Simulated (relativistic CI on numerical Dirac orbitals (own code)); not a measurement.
## Pu⁷¹⁺: computed level list

Method of calculation: Dirac-Coulomb-Breit CI, orbitals from a KLI potential per configuration, a model potential for QED, unscaled Slater integrals (own radial code, finite nucleus).

CI space (outside the closed core [Ne]): 3s²3p⁶3d⁵, 3s²3p⁵3d⁶, 3s²3p⁴3d⁷, 3s3p⁶3d⁶, 3p⁶3d⁷, 3s3p⁵3d⁷, 3s²3p⁶3d⁴4s, 3s²3p⁶3d⁴4p, 3s²3p⁴3d⁶4s, 3s²3p⁶3d⁴4d, 3s²3p⁴3d⁶4p, 3s²3p⁵3d⁵4s, 3s²3p⁶3d⁴4f, 3s²3p⁵3d⁵4p, 3s3p⁵3d⁶4s, 3s²3p⁶3d³4s², 3s3p⁵3d⁶4p, 3s²3p⁶3d³4s4p, 3s3p⁶3d⁵4s, 3s²3p⁵3d⁴4s². Levels of other configurations are missing.

The lowest level is 3s²3p⁶3d⁵ ²D5/2, with 28 % of that term; Hund's rules for 3s²3p⁶3d⁵ give ⁶S with J = 5/2, of which the calculation keeps J, while another term leads.

```csv
No.,Configuration,Term,J,E (eV),%,Landé g,jj configuration (%)
1,3s²3p⁶3d⁵,²D,5/2,0.000,28,1.213,3d5/2 (99)
2,3s²3p⁶3d⁵,⁶S,5/2,203.288,29,1.302,3d3/2^3 3d5/2^2 (99)
3,3s²3p⁶3d⁵,⁴G,7/2,217.745,29,1.153,3d3/2^3 3d5/2^2 (100)
4,3s²3p⁶3d⁵,²H,11/2,218.150,48,1.078,3d3/2^3 3d5/2^2 (100)
5,3s²3p⁶3d⁵,⁴D,3/2,221.435,36,1.095,3d3/2^3 3d5/2^2 (100)
6,3s²3p⁶3d⁵,²G,9/2,227.452,38,1.116,3d3/2^3 3d5/2^2 (99)
7,3s²3p⁶3d⁵,²D,5/2,233.742,42,1.111,3d3/2^3 3d5/2^2 (99)
8,3s²3p⁶3d⁵,²F,7/2,239.283,39,1.050,3d3/2^3 3d5/2^2 (99)
9,3s²3p⁶3d⁵,²S,1/2,241.912,37,1.691,3d3/2^3 3d5/2^2 (98)
10,3s²3p⁶3d⁵,²D,3/2,266.898,67,0.805,3d3/2^3 3d5/2^2 (98)
11,3s²3p⁶3d⁵,⁶S,5/2,419.381,40,1.329,3d3/2^2 3d5/2^3 (99)
12,3s²3p⁶3d⁵,⁴G,11/2,430.733,51,1.083,3d3/2^2 3d5/2^3 (100)
13,3s²3p⁶3d⁵,⁴D,7/2,431.652,52,1.199,3d3/2^2 3d5/2^3 (100)
14,3s²3p⁶3d⁵,⁴G,9/2,433.939,66,1.131,3d3/2^2 3d5/2^3 (99)
15,3s²3p⁶3d⁵,²I,13/2,436.477,100,1.056,3d3/2^2 3d5/2^3 (100)
16,3s²3p⁶3d⁵,⁴D,1/2,443.191,80,0.390,3d3/2^2 3d5/2^3 (99)
17,3s²3p⁶3d⁵,⁴P,3/2,444.052,54,1.144,3d3/2^2 3d5/2^3 (99)
18,3s²3p⁶3d⁵,²F,5/2,444.915,42,1.015,3d3/2^2 3d5/2^3 (99)
19,3s²3p⁶3d⁵,²H,9/2,451.346,54,1.085,3d3/2^2 3d5/2^3 (100)
20,3s²3p⁶3d⁵,²G,7/2,454.779,61,0.969,3d3/2^2 3d5/2^3 (100)
21,3s²3p⁶3d⁵,²D,3/2,458.095,81,0.855,3d3/2^2 3d5/2^3 (98)
22,3s²3p⁶3d⁵,⁴F,5/2,459.080,66,1.041,3d3/2^2 3d5/2^3 (100)
23,3s²3p⁶3d⁵,²G,7/2,467.256,49,1.015,3d3/2^2 3d5/2^3 (99)
24,3s²3p⁶3d⁵,⁴P,1/2,468.026,51,1.723,3d3/2^2 3d5/2^3 (97)
25,3s²3p⁶3d⁵,²G,9/2,479.774,82,1.096,3d3/2^2 3d5/2^3 (99)
26,3s²3p⁶3d⁵,²P,3/2,501.836,74,1.166,3d3/2^2 3d5/2^3 (99)
27,3s²3p⁶3d⁵,²D,5/2,508.350,83,1.163,3d3/2^2 3d5/2^3 (99)
28,3p⁵3d⁶(3F),⁴G°,11/2,641.205,44,1.243,3p3/2^3 3d5/2^2 (99)
29,3s²3p⁶3d⁵,⁴P,5/2,650.463,32,1.254,3d3/2 3d5/2^4 (99)
30,3p⁵3d⁶(1D),²D°,5/2,652.831,32,1.227,3p3/2^3 3d5/2^2 (99)
31,3p⁵3d⁶(3F),⁴F°,9/2,655.017,39,1.226,3p3/2^3 3d5/2^2 (99)
32,3p⁵3d⁶(3P),⁴D°,7/2,660.780,38,1.258,3p3/2^3 3d5/2^2 (99)
33,3s²3p⁶3d⁵,²F,7/2,663.258,28,1.163,3d3/2 3d5/2^4 (100)
34,3s²3p⁶3d⁵,²H,11/2,663.821,52,1.064,3d3/2 3d5/2^4 (100)
35,3s²3p⁶3d⁵,⁴D,3/2,667.806,33,1.019,3d3/2 3d5/2^4 (100)
36,3p⁵3d⁶(1D),²P°,1/2,669.584,43,1.098,3p3/2^3 3d5/2^2 (99)
37,3s²3p⁶3d⁵,²G,9/2,674.158,47,1.107,3d3/2 3d5/2^4 (99)
38,3s²3p⁶3d⁵,²D,5/2,680.941,53,1.100,3d3/2 3d5/2^4 (99)
39,3s²3p⁶3d⁵,²G,7/2,686.028,46,1.022,3d3/2 3d5/2^4 (99)
40,3p⁵3d⁶(3F),⁴D°,7/2,689.479,30,1.190,3p3/2^3 3d5/2^2 (99)
41,3s²3p⁶3d⁵,²S,1/2,694.170,40,1.453,3d3/2 3d5/2^4 (98)
42,3p⁵3d⁶(1S),²P°,3/2,699.469,37,1.305,3p3/2^3 3d5/2^2 (98)
43,3p⁵3d⁶(3F),²D°,5/2,717.441,28,1.184,3p3/2^3 3d5/2^2 (98)
44,3s²3p⁶3d⁵,²D,3/2,717.732,73,0.836,3d3/2 3d5/2^4 (99)
45,3p⁵3d⁶(1S),²P°,3/2,718.844,27,1.321,3p3/2^3 3d5/2^2 (99)
46,3p⁵3d⁶(5D),⁶F°,11/2,852.646,46,1.228,3p3/2^3 3d3/2^3 3d5/2^3 (98)
47,3p⁵3d⁶(5D),⁶F°,9/2,854.786,39,1.318,3p3/2^3 3d3/2^3 3d5/2^3 (99)
48,3p⁵3d⁶(3G),⁴H°,13/2,858.164,68,1.164,3p3/2^3 3d3/2^3 3d5/2^3 (99)
49,3p⁵3d⁶(3P),⁴P°,5/2,866.003,24,1.259,3p3/2^3 3d3/2^3 3d5/2^3 (99)
50,3p⁵3d⁶(3F),²D°,3/2,866.488,30,1.036,3p3/2^3 3d3/2^3 3d5/2^3 (99)
51,3p⁵3d⁶(3F),⁴F°,7/2,866.775,34,1.316,3p3/2^3 3d3/2^3 3d5/2^3 (99)
52,3p⁵3d⁶(3H),⁴I°,15/2,868.258,65,1.133,3p3/2^3 3d3/2^3 3d5/2^3 (100)
53,3p⁵3d⁶(5D),⁶D°,9/2,869.520,22,1.196,3p3/2^3 3d3/2^3 3d5/2^3 (99)
54,3p⁵3d⁶(3G),²F°,7/2,872.349,36,1.125,3p3/2^3 3d3/2^3 3d5/2^3 (100)
55,3p⁵3d⁶(3P),⁴P°,1/2,878.635,34,1.681,3p3/2^3 3d3/2^3 3d5/2^3 (99)
56,3p⁵3d⁶(3H),²I°,13/2,879.480,46,1.112,3p3/2^3 3d3/2^3 3d5/2^3 (100)
57,3p⁵3d⁶(3G),⁴G°,11/2,881.220,40,1.135,3p3/2^3 3d3/2^3 3d5/2^3 (99)
58,3p⁵3d⁶(1F),²G°,9/2,882.038,32,1.117,3p3/2^3 3d3/2^3 3d5/2^3 (99)
59,3p⁵3d⁶(3F),⁴D°,3/2,883.580,25,1.240,3p3/2^3 3d3/2^3 3d5/2^3 (99)
60,3p⁵3d⁶(3P),⁴D°,7/2,887.472,30,1.157,3p3/2^3 3d3/2^3 3d5/2^3 (99)
61,3s²3p⁶3d⁵,²D,5/2,892.751,33,1.157,3d5/2^5 (99)
62,3p⁵3d⁶(3P),⁴D°,5/2,894.338,20,1.156,3p3/2^3 3d3/2^3 3d5/2^3 (99)
63,3p⁵3d⁶(3F),⁴G°,9/2,899.949,36,1.134,3p3/2^3 3d3/2^3 3d5/2^3 (99)
64,3p⁵3d⁶(5D),⁴D°,5/2,901.309,40,1.228,3p3/2^3 3d3/2^3 3d5/2^3 (99)
65,3p⁵3d⁶(1S),²P°,3/2,902.045,31,1.132,3p3/2^3 3d3/2^3 3d5/2^3 (98)
66,3p⁵3d⁶(1G),²H°,11/2,909.617,58,1.111,3p3/2^3 3d3/2^3 3d5/2^3 (99)
67,3p⁵3d⁶(1F),²F°,7/2,910.364,40,1.093,3p3/2^3 3d3/2^3 3d5/2^3 (99)
68,3p⁵3d⁶(1F),²F°,5/2,912.578,27,1.171,3p3/2^3 3d3/2^3 3d5/2^3 (98)
69,3p⁵3d⁶(3P),⁴D°,7/2,913.593,23,1.116,3p3/2^3 3d3/2^3 3d5/2^3 (98)
70,3p⁵3d⁶(3P),²D°,3/2,915.722,40,1.175,3p3/2^3 3d3/2^3 3d5/2^3 (99)
```

Energies count from the lowest computed level; ° marks odd parity. Percentages are summed over parent terms; the parents shown are those of the largest component, closed shells are left out there. Filled j subshells are mostly left out of the jj labels.

The mean weight of the leading LS term, summed over parents, in these 70 levels is 45 %, and that of the leading jj configuration (from the same eigenvectors) 99 %, so the LS labels are nominal.

At this charge energies of transitions that change n are usually good to better than 1 %, and those within a shell (Δn = 0) to a few per cent.

LS names give the leading component of a level, which can be under half, so a name can repeat, a term be missing and a line seem to break the LS rules.

Timing: the run behind this took 29 s of wall time on one thread (processor not recorded).
